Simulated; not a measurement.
Values are calculated unless marked as measured or tabulated.
Problem. No VI, configuration [Rn] 5f11. Level of theory: Dirac Kohn-Sham, BLYP, spin-unpolarised, spherical densities, point nucleus; open shells fill j = l - 1/2 first (a radial shooting solver on a logarithmic mesh with Libxc functionals).

Spin-orbit splittings of the eigenvalues, e(l+1/2) - e(l-1/2), with zeta = 2 splitting/(2l+1) and mean radii in bohr:

shell  occ.  splitting (eV)  zeta (eV)  <r> j=l-1/2  <r> j=l+1/2
2p        6            6501       4334      0.03802      0.04974
3p        6            1538       1026       0.1168       0.1377
3d       10           290.0      116.0       0.1180       0.1240
4p        6           421.4      280.9       0.2665       0.3060
4d       10               ?          ?       0.2991       0.3103
4f       14           20.72      5.920       0.2921       0.2974
5p        6           111.6      74.37       0.5601       0.6419
5d       10           16.48      6.591       0.6962       0.7232
5f       11           2.710     0.7743       0.9390       0.9621
6p        6           20.13      13.42        1.270        1.488

Estimate the 4d splitting.

Solution. 73.69 eV (zeta = 29.48 eV).

The run behind this took 0.29 s of wall time on one thread (processor not recorded).
